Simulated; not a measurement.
Dispersion coefficients C6 (hartree bohr^6) between ground-configuration atoms and ions, from the Casimir-Polder integral (3/pi) of alpha_A(iw) alpha_B(iw). Calculated with a radial shooting solver on a logarithmic mesh with Libxc functionals: scalar-relativistic Kohn-Sham, LB94 model potential, spin-polarised, spherical densities, finite nucleus; open shells are filled with parallel spins first (spin-orbit coupling, left out, can overturn this in heavy ions); Fermi nuclear charge, rms radius of each element as measured or else 0.836 A^(1/3) + 0.57 fm. Response by self-consistent Sternheimer equations with the Hartree and adiabatic LDA kernel, the relativistic mass of each level held fixed and spin-orbit coupling left out. For heavy and open-shell atoms this level of theory can miss by tens of per cent.

C6       Yb    Yb+   Yb2+   Yb3+   Yb4+   Yb5+   Yb6+
Yb     1166
Yb+   596.9  312.5
Yb2+  147.5  85.67  34.12
Yb3+  108.8  64.65  27.54  22.48
Yb4+  86.97  52.34  23.11  18.97  16.08
Yb5+  73.00  44.16  19.78  16.29  13.84  11.93
Yb6+  61.76  37.51  17.01  14.05  11.95  10.31  8.926

Static polarisabilities (bohr^3): Yb ([Xe] 4f14 6s2) 96.49, Yb+ ([Xe] 4f14 6s1) 44.24, Yb2+ ([Xe] 4f14) 6.750, Yb3+ ([Xe] 4f13) 4.470, Yb4+ ([Xe] 4f12) 3.435, Yb5+ ([Kr] 4d10 4f12 5s2 5p5) 2.845, Yb6+ ([Kr] 4d10 4f12 5s2 5p4) 2.381. The combination rule 2 Ca Cb / ((alpha_b/alpha_a) Ca + (alpha_a/alpha_b) Cb) gives 22.41 for Yb4+-Yb2+, against 23.11 from the integral.

Time and hardware: 7 timed runs behind this took 1.7 to 2.1 s of wall time each (median 1.8 s), on one thread (processor not recorded).
